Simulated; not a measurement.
An input meant for `C#CCCCCc1ccc(-c2ccccc2)cc1` (charge 0, singlet).

```yaml
crystal:
  periodic: [false, false, false]
  atoms:
    - {symbol: C, position_ang: [5.214601, 1.794915, 2.438225]}
    - {symbol: C, position_ang: [4.908286, 0.783397, 1.823204]}
    - {symbol: C, position_ang: [4.526714, -0.405942, 1.066974]}
    - {symbol: C, position_ang: [3.491187, -0.132448, -0.041186]}
    - {symbol: C, position_ang: [3.134592, -1.391149, -0.832969]}
    - {symbol: C, position_ang: [2.099965, -1.160868, -1.953184]}
    - {symbol: C, position_ang: [0.736080, -0.754058, -1.444489]}
    - {symbol: C, position_ang: [-0.181445, -1.722421, -0.988201]}
    - {symbol: C, position_ang: [-1.430618, -1.355909, -0.475432]}
    - {symbol: C, position_ang: [-1.816306, 0.001233, -0.393500]}
    - {symbol: C, position_ang: [-3.141209, 0.392980, 0.147529]}
    - {symbol: C, position_ang: [-4.286812, -0.404010, -0.080447]}
    - {symbol: C, position_ang: [-5.537771, -0.032095, 0.429913]}
    - {symbol: C, position_ang: [-5.673160, 1.145126, 1.183173]}
    - {symbol: C, position_ang: [-4.545036, 1.947691, 1.418621]}
    - {symbol: C, position_ang: [-3.294854, 1.576241, 0.906437]}
    - {symbol: C, position_ang: [-0.897005, 0.971061, -0.851165]}
    - {symbol: C, position_ang: [0.350934, 0.599241, -1.365717]}
    - {symbol: H, position_ang: [5.488895, 2.684293, 2.987236]}
    - {symbol: H, position_ang: [4.124362, -1.172136, 1.767607]}
    - {symbol: H, position_ang: [5.439361, -0.861860, 0.620223]}
    - {symbol: H, position_ang: [2.578774, 0.304483, 0.416410]}
    - {symbol: H, position_ang: [3.892494, 0.644670, -0.727572]}
    - {symbol: H, position_ang: [4.058484, -1.816635, -1.283846]}
    - {symbol: H, position_ang: [2.747592, -2.169010, -0.137218]}
    - {symbol: H, position_ang: [2.484435, -0.384229, -2.648574]}
    - {symbol: H, position_ang: [2.006209, -2.095377, -2.545332]}
    - {symbol: H, position_ang: [0.093152, -2.789078, -1.032086]}
    - {symbol: H, position_ang: [-2.115216, -2.135158, -0.107383]}
    - {symbol: H, position_ang: [-4.197602, -1.314643, -0.692361]}
    - {symbol: H, position_ang: [-6.417141, -0.664749, 0.232114]}
    - {symbol: H, position_ang: [-6.655577, 1.437189, 1.584245]}
    - {symbol: H, position_ang: [-4.637380, 2.868787, 2.014800]}
    - {symbol: H, position_ang: [-2.411843, 2.197431, 1.121105]}
    - {symbol: H, position_ang: [-1.177777, 2.034891, -0.828896]}
    - {symbol: H, position_ang: [1.040646, 1.378157, -1.728230]}
basis:
  gaussian: {orbitals: cc-pVDZ}
magnetization: {spin_polarized: true, initial_magnetization: 4}
hamiltonian: {xc: {name: B2PLYP}}
accuracy: high
scf: {omitted_lower_state_checks: [starts]}
output: {forces: true}
```

```sh
$ dft run in.yaml --threads 2 --pin off --events-out ev --progress --plain --max-ram 32768MiB --backend cuda --devices 0, --max-vram 18GiB
```

It prints (some lines left out):

```
Functional definition: B2PLYP
8498 factors; integrals over basis functions are off by at most 2.3e-7 eV
mean field evaluation 1: about -18895.9555 eV, gradient 4.4e1 eV
mean field evaluation 2: about -18896.5414 eV, gradient 4.3e1 eV
mean field evaluation 4: about -18901.7170 eV, gradient 2.9e1 eV
mean field evaluation 8: about -18908.8442 eV, gradient 1.1e0 eV
mean field evaluation 16: about -18908.9561 eV, gradient 2.5e-1 eV
mean field evaluation 32: about -18908.9651 eV, gradient 6.6e-4 eV
mean field evaluation 64: about -18908.9651 eV, gradient 1.3e-7 eV
mean field -18908.96508319 eV, -694.8916498502 hartree, gradient 9.1e-8 eV, S^2 6.090706; 0 other end points of the search recorded, 0 dependent functions left out
18 core orbitals not correlated: weight in the atoms' cores, before any rotation towards them, 1.000 or more for the frozen orbitals, at most 0.000 for the correlated occupied ones
reference -18908.96513829 eV, -694.8916518751 hartree; 47, 43 occupied and 277, 281 virtual orbitals, 8498 factors
second order -78.42428165 eV of doubles, -0.00000000 eV of singles
Total energy: -18930.13969433 eV, -695.6698024571 hartree
Atom 0 at     5.214601     1.794915     2.438225 Å, force     0.011960     0.023984     0.025326 eV/Å
Atom 1 at     4.908286     0.783397     1.823204 Å, force     0.085587     0.435321     0.207843 eV/Å
Atom 2 at     4.526714    -0.405942     1.066974 Å, force     0.073570    -0.601707    -0.082222 eV/Å
Atom 3 at     3.491187    -0.132448    -0.041186 Å, force    -0.114413     0.349367    -0.015978 eV/Å
Atom 4 at     3.134592    -1.391149    -0.832969 Å, force     0.223572    -0.373258     0.176944 eV/Å
Atom 5 at     2.099965    -1.160868    -1.953184 Å, force    -0.313861     0.181599    -0.178598 eV/Å
Atom 6 at     0.736080    -0.754058    -1.444489 Å, force     1.860771    -0.597461    -0.775841 eV/Å
Atom 7 at    -0.181445    -1.722421    -0.988201 Å, force     1.835221    -2.356655    -0.633104 eV/Å
Atom 8 at    -1.430618    -1.355909    -0.475432 Å, force    -2.676912    -1.594664     0.826226 eV/Å
Atom 9 at    -1.816306     0.001233    -0.393500 Å, force    -3.523742     0.996356     1.433479 eV/Å
Atom 10 at    -3.141209     0.392980     0.147529 Å, force     2.066185    -0.599620    -0.831809 eV/Å
Atom 11 at    -4.286812    -0.404010    -0.080447 Å, force    -0.904483    -0.616722     0.176837 eV/Å
Atom 12 at    -5.537771    -0.032095     0.429913 Å, force     0.321292    -0.365366    -0.297733 eV/Å
Atom 13 at    -5.673160     1.145126     1.183173 Å, force    -0.356840     0.116059     0.141969 eV/Å
Atom 14 at    -4.545036     1.947691     1.418621 Å, force     0.552293     0.098382    -0.054713 eV/Å
Atom 15 at    -3.294854     1.576241     0.906437 Å, force    -0.363906     0.987192     0.341241 eV/Å
Atom 16 at    -0.897005     0.971061    -0.851165 Å, force    -1.294979     2.787363     0.801667 eV/Å
Atom 17 at     0.350934     0.599241    -1.365717 Å, force     2.518994     1.124551    -1.174598 eV/Å
Atom 18 at     5.488895     2.684293     2.987236 Å, force    -0.086106    -0.281750    -0.171334 eV/Å
Atom 19 at     4.124362    -1.172136     1.767607 Å, force     0.088462     0.225129    -0.179099 eV/Å
Atom 20 at     5.439361    -0.861860     0.620223 Å, force    -0.240597     0.148266     0.103617 eV/Å
Atom 21 at     2.578774     0.304483     0.416410 Å, force     0.204663    -0.118363    -0.094575 eV/Å
Atom 22 at     3.892494     0.644670    -0.727572 Å, force    -0.073193    -0.187424     0.148618 eV/Å
Atom 23 at     4.058484    -1.816635    -1.283846 Å, force    -0.187163     0.101345     0.080270 eV/Å
Atom 24 at     2.747592    -2.169010    -0.137218 Å, force     0.079933     0.188788    -0.160921 eV/Å
Atom 25 at     2.484435    -0.384229    -2.648574 Å, force    -0.077711    -0.134066     0.167226 eV/Å
Atom 26 at     2.006209    -2.095377    -2.545332 Å, force     0.003788     0.135497     0.147144 eV/Å
Atom 27 at     0.093152    -2.789078    -1.032086 Å, force    -0.067982     0.347477     0.015803 eV/Å
Atom 28 at    -2.115216    -2.135158    -0.107383 Å, force     0.240972     0.270794    -0.073089 eV/Å
Atom 29 at    -4.197602    -1.314643    -0.692361 Å, force    -0.033363     0.244496     0.186822 eV/Å
Atom 30 at    -6.417141    -0.664749     0.232114 Å, force     0.251002     0.187717     0.028731 eV/Å
Atom 31 at    -6.655577     1.437189     1.584245 Å, force     0.276660    -0.082555    -0.109670 eV/Å
Atom 32 at    -4.637380     2.868787     2.014800 Å, force     0.036572    -0.269946    -0.148185 eV/Å
Atom 33 at    -2.411843     2.197431     1.121105 Å, force    -0.260142    -0.156218    -0.066381 eV/Å
Atom 34 at    -1.177777     2.034891    -0.828896 Å, force     0.069225    -0.353715    -0.037509 eV/Å
Atom 35 at     1.040646     1.378157    -1.728230 Å, force    -0.225331    -0.260195     0.075597 eV/Å
Dipole moment:     0.050017    -0.133311    -0.125297 e Å
Checks for a lower state left out: starts
```

In this input the spin is set far too high (4 unpaired electrons typed, 0 in the singlet as meant). The run converged. The result belongs to that input, not to the species as meant.

Correlated methods freeze 18 core orbitals.

Cost: the calculation behind this (36 atoms in its input) needed 47 s of wall time on one NVIDIA H100 GPU, with 2 threads of AMD EPYC 7R13. The host and GPU were shared with other jobs. The program was a development build.
